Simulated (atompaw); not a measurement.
PBE PAW (atompaw) dataset for europium, scalar-relativistic all-electron reference.

atompaw 4.2.0.5 input, output lines left out:

```
Eu 63
GGA-PBE scalarrelativistic loggrid 2001 logderivrange -5 5 251
6 6 5 4 0 0
6 0 1
6 1 0
5 2 1
4 3 7
0 0 0
c
c
c
c
v
v
c
c
c
v
v
c
c
v
v
3
2.75 2.35 2.40 1.85
n
n
y
0.3
n
y
1.35
n
custom polynom2 7 10 vanderbiltortho sinc
4 0 troulliermartins
1.55
2.75
2.70
2.60
2.75
2.75
1.00
1.00
```

All-electron outer shells of the reference configuration (PBE, scalar-relativistic, ld1.x):

| shell | level (eV) | outermost node (bohr) | outermost maximum (bohr) |
| --- | --- | --- | --- |
| 4p | -257.42 | 0.30 | 0.55 |
| 4d | -133.91 | 0.27 | 0.57 |
| 5s | -43.63 | 0.67 | 1.23 |
| 5p | -22.81 | 0.72 | 1.41 |
| 6s | -3.30 | 1.67 | 3.69 |
| 4f | -1.77 | – | 0.60 |
| 6p | -1.08 | 2.04 | 5.18 |
| 5d | -1.07 | 0.82 | 2.24 |

Problem. Is a potential produced?

Solution. No. atompaw 4.2.0.5 stopped with "atompaw: The overlap operator has at least one negative eigenvalue!": the overlap operator built from these waves and projectors is not positive definite.

Timing: the atompaw run behind this lasted 30 s of wall time on one thread (processor not recorded).
